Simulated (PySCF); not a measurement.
## [Eu(MeCN)]3+ at several levels of theory

Computed with PySCF 2.14.0 (density fitting, no spin-orbit coupling) at the geometry relaxed with PBE0:

```xyz
7
[Eu(MeCN)]3+ (singlet in the valence; each metal's 4f electrons, 6 of them, lie in its core potential, out of spins and levels)
Eu    0.0000    0.0000   -0.4861
N     0.0000    0.0000    1.6783
C     0.0000    0.0000    2.8667
C    -0.0001    0.0000    4.2665
H    -1.0495    0.0000    4.6478
H     0.5246   -0.9088    4.6478
H     0.5246    0.9088    4.6478
```

```csv
level,basis,state,HOMO (eV),gap (eV),charge on Eu1 (e),population of f-type functions on Eu1 (polarisation alone where 4f lies in the core),dipole about the centre of mass (D),largest force component (eV/Å)
PBE0,"Eu lcecp-1-SVP with ECP52, N def2-SVP, C def2-SVP, H def2-SVP",singlet,-24.15,5.62,2.35,0.03,5.45,0.00
PBE0,"Eu lcecp-1-TZVP with ECP52, N def2-TZVP, C def2-TZVP, H def2-TZVP",singlet,-24.11,5.64,2.46,0.03,5.52,0.73
```

In the lcecp rows the 4f levels are missing from HOMO and gap, and the state counts the valence alone.

Charges are Mulliken's, which hang on the basis. The relaxation used the grid (50, 194), these runs (75, 302) or, all-electron (x2c bases, spin-free X2C Hamiltonian), (99, 590).

Task: A further run in the first row's basis gives HOMO (eV) -23.02, gap (eV) 3.78, charge on Eu1 (e) 2.31, population of f-type functions on Eu1 (polarisation alone where 4f lies in the core) 0.03, dipole about the centre of mass (D) 5.95, largest force component (eV/Å) 0.93. Which level was it?
A. HF
B. TPSS

Result: B. The others give HOMO -27.11 eV (HF).

In the first row's basis the gap widens with exact exchange: 3.8 eV for TPSS (none); 5.6 eV for PBE0 (a fixed share); 12.1 eV for Hartree–Fock (rising or full at long range).

An lcecp potential fixes the number of 4f electrons, so in runs with it no electron can move into or out of that shell.

Cost: 4 timed runs behind this (inputs of 7 atoms) took 1.6 to 11 s of wall time each, on 2 threads of Arm Neoverse V1. The hosts were shared with other jobs.
